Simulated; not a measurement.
Results of a calculation; reference values are marked as such.
Valence configurations of the californium ion Cf+ (all share [Rn]). Level of theory: scalar-relativistic Kohn-Sham, BLYP, spin-polarised, spherical densities, point nucleus; open shells are filled with parallel spins first (spin-orbit coupling, left out, can overturn this in heavy ions) (a radial shooting solver on a logarithmic mesh with Libxc functionals). Energies are relative to 5f10 7s1; eigenvalues in eV for spin up.

| valence | E (eV) | moment (Bohr magnetons) | e(5f) | e(6d) | e(7p) | e(7s) |
|---|---|---|---|---|---|---|
| 5f10 7s1 | 0.000 | 5 | -11.397 | - | - | -9.713 |
| 5f9.5 6d0.5 7s1 | 1.497 | 6 | -13.559 | -7.464 | - | -10.187 |
| 5f11 | 1.869 | 3 | -6.620 | - | - | - |
| 5f10.5 6d0.5 | 2.212 | 4 | -8.487 | -5.528 | - | - |
| 5f10 7s0.5 7p0.5 | 2.218 | 5 | -12.234 | - | -5.750 | -10.214 |
| 5f9.5 7s1 7p0.5 | 2.548 | 6 | -14.984 | - | -6.139 | -10.959 |
| 5f10 6d1 | 3.002 | 5 | -10.449 | -6.182 | - | - |
| 5f10 7p1 | 4.461 | 5 | -13.042 | - | -6.156 | - |
| 5f9 6d0.5 7s1 7p0.5 | 4.839 | 7 | -17.219 | -9.131 | -6.333 | -11.386 |
| 5f8 7s1 7p2 | 17.983 | 9 | -26.426 | - | -8.252 | -14.371 |

NIST lists [Rn] 5f10 7s1 as the ground configuration; this level of theory agrees among the configurations tried. The energies are those of spherical high-spin densities, not of single terms.

Timing: 10 timed runs behind this needed 0.36 to 0.44 s of wall time each (median 0.39 s), on one thread (processor not recorded).
